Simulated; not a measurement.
Np II, configuration [Rn] 5f4 6d1 7s1.

Method: Dirac Kohn-Sham, PBE, spin-unpolarised, spherical densities, point nucleus; open shells are shared between the two j in proportion to 2j + 1; speed of light set to 1370.36 atomic units (10 times the physical value, a model run); computed with a radial shooting solver on a logarithmic mesh with Libxc functionals.

Energy parts (hartree):
part                       energy
total                 -26354.9695
kinetic                26389.0411
electron-nucleus      -62531.5486
Hartree                10230.5813
exchange-correlation    -443.0432

Orbitals (lengths in bohr, moments of r in powers of bohr):
orbital     occ.  eigenvalue (hartree)      <r>   <1/r>  small-component weight
1s1/2          2             -3780.253  0.01623   92.65                1.14e-03
2s1/2          2             -657.5841  0.06791   21.99                2.56e-04
2p1/2          2             -636.4258  0.05724   22.04                2.58e-04
2p3/2          4             -635.3642  0.05733   21.99                2.57e-04
3s1/2          2             -166.4081   0.1690   8.661                8.92e-05
3p1/2          2             -156.0453   0.1602   8.626                8.88e-05
3p3/2          4             -155.8050   0.1604   8.612                8.87e-05
3d3/2          4             -136.4718   0.1389   8.564                8.80e-05
3d5/2          6             -136.4049   0.1389   8.560                8.80e-05
4s1/2          2             -42.34153   0.3601   3.927                3.20e-05
4p1/2          2             -37.54344   0.3593   3.851                3.11e-05
4p3/2          4             -37.48124   0.3596   3.846                3.11e-05
4d3/2          4             -28.54413   0.3555   3.697                2.91e-05
4d5/2          6             -28.52834   0.3556   3.695                2.91e-05
4f5/2          6             -16.14429   0.3417   3.462                2.59e-05
4f7/2          8             -16.13968   0.3417   3.461                2.59e-05
5s1/2          2              -9.41701   0.7419   1.826                1.03e-05
5p1/2          2              -7.55024   0.7729   1.737                9.44e-06
5p3/2          4              -7.53534   0.7736   1.735                9.43e-06
5d3/2          4              -4.27480   0.8587   1.535                7.61e-06
5d5/2          6              -4.27166   0.8590   1.535                7.60e-06
6s1/2          2              -1.56627    1.656  0.7785                2.34e-06
6p1/2          2              -1.04701    1.860  0.6883                1.84e-06
6p3/2          4              -1.04465    1.862  0.6875                1.84e-06
5f5/2    1.71429              -0.61359    1.249   1.057                3.86e-06
5f7/2    2.28571              -0.61314    1.249   1.057                3.86e-06
6d3/2        0.4              -0.33239    2.755  0.4628                8.21e-07
6d5/2        0.6              -0.33214    2.756  0.4625                8.20e-07
7s1/2          1              -0.29191    4.247  0.2919                3.48e-07

The highest occupied level is 7s1/2 at -7.943 eV. The density falls to 0.001 e/bohr^3 at r = 4.87 bohr.

Timing: the calculation behind this needed 0.31 s on one thread (processor not recorded).
